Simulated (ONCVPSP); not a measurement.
PBEsol ONCV dataset for hydrogen (H), scalar-relativistic all-electron reference.

| Item | Value |
| --- | --- |
| Element | H (Z = 1) |
| Generator | ONCVPSP 4.0.1 |
| Type | optimised norm-conserving Vanderbilt (ONCV) |
| Functional | PBEsol |
| Relativity | scalar-relativistic |
| Frozen core | none |
| Valence charge | 1 |
| Reference configuration | 1s1 |
| Partial waves | 1s: rc 1.10 bohr, ncon 5, nbas 8, qcut 5.5 1/bohr, 2 projectors, debl 3.2 Ha; p scattering state at 0.31 Ha: rc 1.05 bohr, ncon 3, nbas 7, qcut 8.3 1/bohr, 2 projectors, debl 2.1 Ha |
| Local potential | polynomial inside 0.80 bohr (lpopt 3, dvloc0 3 Ha) |
| Core correction | none |

All-electron outer shells of the reference configuration (PBEsol, scalar-relativistic, ld1.x):

| shell | level (eV) | outermost node (bohr) | outermost maximum (bohr) |
| --- | --- | --- | --- |
| 1s | -6.33 | – | 1.05 |

(1) Estimate the cutoffs (Ha) at which the residual kinetic energy of the hardest occupied pseudo-wave falls to 1 and 0.1 mHa per electron.

(2) Does the potential have ghost states?

Answers

(1) 17 Ha and 97 Ha.

(2) No bound ghost flagged; no localised positive-energy state flagged.

The ONCVPSP run behind this took 1.4 s of wall time on one thread (processor not recorded).
